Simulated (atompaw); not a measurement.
# Scattering properties, PAW (atompaw) potential for Ni

```json
{
  "Element": "Ni (Z = 28)",
  "Generator": "atompaw 4.2.0.5",
  "Type": "PAW",
  "Functional": "LDA (PW92)",
  "Relativity": "scalar-relativistic",
  "Frozen core": "[Ne]",
  "Valence charge": "18",
  "Reference configuration": "3s2 3p6 3d8 4s2 4p0",
  "Partial waves": "3s (bound): rc 1.35 bohr; 4s (bound): rc 1.35 bohr; 3p (bound): rc 1.20 bohr; 4p (bound, empty): rc 1.35 bohr; 3d (bound): rc 1.00 bohr; 3d channel at 0.25 Ry: rc 1.00 bohr",
  "Local potential": "troulliermartins scheme with l = 3 at 0 Ry, radius 1.05 bohr",
  "Core correction": "smooth core density matched at 1.00 bohr",
  "Augmentation charge": "sinc compensation charge, radius 1.25 bohr; PAW radius 1.35 bohr; waves and projectors: custom polynom gramschmidtortho"
}
```

The phase is arctan(r·u′/u) with u = r·R(r), unwrapped; energies in Ry, scanned from -10 to 5 Ry. A pole is an energy at which the radial function vanishes at the test radius. The pseudo phase is shifted by a multiple of π to meet the all-electron one at the reference energy, and phase errors are pseudo minus all-electron; the curves can meet again beyond the range given. Levels narrower than the energy grid can be missing from the lists of poles.

**Question.** For each channel, where are the poles, and over which energies does the pseudopotential scatter like the atom?

**Answer.**

```csv
channel,radius (bohr),reference energy (Ry),"poles, all-electron","poles, pseudo",unbroken range about the reference energy with phases within 0.05 rad,phase error 1 Ry above the reference energy (rad)
s,1.35,-0.43,-7.30,-7.30,the whole range,-0.000
p,1.35,-0.10,-4.18,-4.18,below 4.6,-0.000
d,1.35,-0.67,0.86,0.86,the whole range,-0.000
```

Phases in the d channel:

| E (Ry) | all-electron | pseudo |
| --- | --- | --- |
| -10.00 | 1.336 | 1.336 |
| -9.76 | 1.333 | 1.333 |
| -9.52 | 1.329 | 1.329 |
| -9.28 | 1.326 | 1.326 |
| -9.04 | 1.323 | 1.323 |
| -8.80 | 1.319 | 1.319 |
| -8.56 | 1.315 | 1.315 |
| -8.32 | 1.311 | 1.311 |
| -8.08 | 1.307 | 1.307 |
| -7.84 | 1.302 | 1.302 |
| -7.60 | 1.298 | 1.298 |
| -7.36 | 1.292 | 1.293 |
| -7.12 | 1.287 | 1.287 |
| -6.88 | 1.282 | 1.282 |
| -6.64 | 1.276 | 1.276 |
| -6.40 | 1.269 | 1.269 |
| -6.16 | 1.262 | 1.262 |
| -5.92 | 1.255 | 1.255 |
| -5.68 | 1.246 | 1.246 |
| -5.44 | 1.238 | 1.238 |
| -5.20 | 1.228 | 1.228 |
| -4.96 | 1.217 | 1.217 |
| -4.72 | 1.205 | 1.205 |
| -4.48 | 1.192 | 1.192 |
| -4.24 | 1.177 | 1.177 |
| -4.00 | 1.160 | 1.160 |
| -3.76 | 1.140 | 1.140 |
| -3.52 | 1.117 | 1.117 |
| -3.28 | 1.090 | 1.090 |
| -3.04 | 1.058 | 1.058 |
| -2.80 | 1.017 | 1.017 |
| -2.56 | 0.966 | 0.966 |
| -2.32 | 0.899 | 0.899 |
| -2.08 | 0.808 | 0.808 |
| -1.84 | 0.678 | 0.678 |
| -1.60 | 0.488 | 0.488 |
| -1.36 | 0.205 | 0.205 |
| -1.12 | -0.177 | -0.177 |
| -0.88 | -0.581 | -0.581 |
| -0.64 | -0.903 | -0.903 |
| -0.40 | -1.124 | -1.124 |
| -0.16 | -1.274 | -1.274 |
| 0.08 | -1.379 | -1.379 |
| 0.32 | -1.455 | -1.455 |
| 0.56 | -1.514 | -1.514 |
| 0.80 | -1.561 | -1.561 |
| 1.04 | -1.599 | -1.599 |
| 1.28 | -1.632 | -1.632 |
| 1.52 | -1.661 | -1.661 |
| 1.76 | -1.686 | -1.686 |
| 2.00 | -1.710 | -1.710 |
| 2.24 | -1.731 | -1.731 |
| 2.48 | -1.752 | -1.752 |
| 2.72 | -1.772 | -1.772 |
| 2.96 | -1.791 | -1.791 |
| 3.20 | -1.810 | -1.810 |
| 3.44 | -1.829 | -1.829 |
| 3.68 | -1.849 | -1.849 |
| 3.92 | -1.869 | -1.869 |
| 4.16 | -1.891 | -1.890 |
| 4.40 | -1.913 | -1.912 |
| 4.64 | -1.936 | -1.936 |
| 4.88 | -1.962 | -1.961 |

Time and hardware: the atompaw run behind this took 8.5 s of wall time on one thread (processor not recorded).
